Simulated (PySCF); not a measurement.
Mean polarisability (bohr³) of eight compounds of closed-shell metals: PBE beside M06-2X, computed with PySCF for isolated molecules in the bases named; differences from unrounded values. The eight are the first of their class met in an unordered collection, after screening for sound electronic states; none was chosen by its value. Each molecule has one DFT geometry for both levels.

| molecule | basis | M06-2X | PBE | difference |
|---|---|---|---|---|
| C2H5ClZn, SMILES C[CH2][Zn][Cl] | def2-TZVP | 59.8 | 64.5 | 4.7 |
| Al(H)2(F)(OMe2) (C2H8AlFO), SMILES COC.[F][AlH2] (of its parts, which are bonded in the computed structure), neutral, multiplicity 1 | def2-TZVP | 55.7 | 59.0 | 3.3 |
| Zn(F)(GeH3) (FGeH₃Zn), SMILES [F][Zn][GeH3] | def2-TZVPD | 58.3 | 62.9 | 4.5 |
| Ga(F)(Et)(OH) (C2H6FGaO), SMILES C[CH2][Ga]([OH])[F] | def2-TZVP | 50.9 | 55.3 | 4.3 |
| Mg(F)(iPr) (C3H7FMg), SMILES C[CH](C)[Mg][F] | def2-TZVP | 62.2 | 67.0 | 4.8 |
| GaH6P3, SMILES [PH2][Ga]([PH2])[PH2] | def2-TZVP | 116.1 | 120.6 | 4.4 |
| AlFH₄O₃Si, SMILES [O]([Al]([OH])[OH])[SiH2]F | def2-TZVP | 51.2 | 56.7 | 5.6 |
| Al(OH)(OMe)(NH2) (CH6AlNO2), SMILES [OH][Al]([O]C)[NH2] | def2-TZVP | 47.7 | 52.2 | 4.5 |

PBE lies below M06-2X in 0 and above it in 8 of the eight; the mean signed difference is 4.5 and the largest 5.6 bohr³.
